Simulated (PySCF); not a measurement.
Species: C6H5N3O.
Structure used (GFN2-xTB), in Å, numbered top down from 1:
```
atom  x, y, z in Å
C1    -2.3532   -0.2903   -0.7465
C2    -2.3714    0.4164    0.4876
C3    -1.0844    0.5730    0.8894
N4    -0.2704   -0.0142   -0.0540
C5     1.0792   -0.0572    0.0061
N6     1.8396    0.4373    0.9450
C7     3.0810    0.1150    0.5076
N8     3.0959   -0.5304   -0.6162
O9     1.7814   -0.6563   -0.9685
C10   -1.0551   -0.5415   -1.0553
H11   -3.2104   -0.5709   -1.3249
H12   -3.2448    0.7613    1.0032
H13   -0.6541    1.0407    1.7507
H14    3.9713    0.3701    1.0426
H15   -0.6089   -1.0450   -1.8888
```

Method: PySCF, TDDFT PBE0/def2-SVPD, vertical, gas phase, core orbitals frozen in the response.

Transition dipole moments from the ground state, in atomic units and in the frame of the coordinates above (overall signs are arbitrary), for the states with f of 0.002 or more among the lowest 6:

| state | E (eV) | μx | μy | μz |
| --- | --- | --- | --- | --- |
| S1 | 4.818 | -0.083 | 0.204 | 0.348 |
| S2 | 5.379 | 1.823 | -0.106 | -0.002 |
| S3 | 5.975 | -0.008 | -0.142 | 0.081 |
| S4 | 6.508 | 0.431 | 0.201 | 0.395 |
| S6 | 6.738 | 0.027 | -0.118 | -0.202 |

Q: Work out the oscillator strengths.

A: f = (2/3) ΔE |μ|² with ΔE in hartree (27.2114 eV).

```csv
state,|μ|² (au),|μ| (D),f
S1,0.169,1.05,0.020
S2,3.336,4.64,0.440
S3,0.027,0.42,0.004
S4,0.383,1.57,0.061
S6,0.055,0.60,0.009
```

Q: The point group is Cs. Which irreducible representation does each state belong to?

A: From a totally symmetric ground state, an allowed state transforms like the component of the dipole operator along its μ. Polarised normal to the mirror plane, so A″: S3. Polarised in the mirror plane, so A′: S1, S2, S4 and S6.

Q: Which bond between heavy atoms lies closest to the direction of the S2 transition dipole?

A: N4–C5, at 3° from it; next C1–C10 at 15°.

Q: What angle do the transition dipoles of S1 and S2 make?

A: |cos θ| = |μa·μb| / (|μa| |μb|) = 0.23, so θ ≈ 77° (taken between 0 and 90°, since the signs are arbitrary).

Q: What peak molar absorption coefficient would the strongest computed level give as a lone Gaussian band 0.4 eV wide at half height?

A: ε(max) = 2.175×10⁸ f / FWHM, with the width in cm⁻¹. S2: 2.175×10⁸ × 0.4396 / 3226 ≈ 30000 L mol⁻¹ cm⁻¹.

Time: 81 s of wall time (with the writing of density and orbital grids); peak memory 0.95 GiB. Hardware: Intel Xeon at 2.70 GHz, one thread, shared host with 64 logical CPUs at a one-minute load of 58.

One conformer stands for the species.
